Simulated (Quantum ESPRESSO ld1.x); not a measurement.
All-electron atom: At2+ in [Hg] 6p3.

Method: Dirac Kohn-Sham, HCTH/120, spin-unpolarised, spherical densities, point nucleus; open shells fill j = l - 1/2 first; computed with ld1.x of Quantum ESPRESSO 7.5.

Energy parts (eV):
| part | energy |
|---|---|
| total | -624229 |
| kinetic | 737207 |
| electron-nucleus | -1586983 |
| Hartree | 237218 |
| exchange-correlation | -11671 |

Orbitals (lengths in bohr, moments of r in powers of bohr):
orbital  occ.  eigenvalue (eV)       <r^4>
1s1/2       2         -95754.4   2.952e-07
2s1/2       2         -17372.7  0.00004161
2p1/2       2         -16707.9  0.00002433
2p3/2       4         -14108.1  0.00004098
3s1/2       2         -4255.41    0.001493
3p1/2       2         -3954.68    0.001285
3p3/2       4         -3368.16    0.001883
3d3/2       4         -2879.93    0.001218
3d5/2       6         -2756.37    0.001364
4s1/2       2         -1017.51     0.03185
4p1/2       2         -885.590     0.03320
4p3/2       4         -738.780     0.04759
4d3/2       4         -525.226     0.05301
4d5/2       6         -497.789     0.05886
4f5/2       6         -218.851     0.07765
4f7/2       8         -212.297     0.08202
5s1/2       2         -205.463      0.6871
5p1/2       2         -158.220      0.8873
5p3/2       4         -128.140       1.316
5d3/2       4         -60.9171       3.005
5d5/2       6         -56.9268       3.436
6s1/2       2         -36.8396       23.16
6p1/2       2         -25.5510       43.41
6p3/2       1         -21.7696       67.04

The highest occupied level is 6p3/2 at -21.770 eV. For comparison, the ionisation energy in NIST's Atomic Spectra Database is 26.58 eV (semi-empirical). In exact Kohn-Sham theory the highest level is minus the ionisation energy, but local and semilocal functionals leave it too shallow, through self-interaction and a potential that decays too fast; potentials with the right tail come closer.

Beside tabulated values, note that spin-unpolarised runs miss the spin-polarisation part of the exchange energy of open shells.

Timing: the calculation behind this took 0.86 s on one thread (processor not recorded).
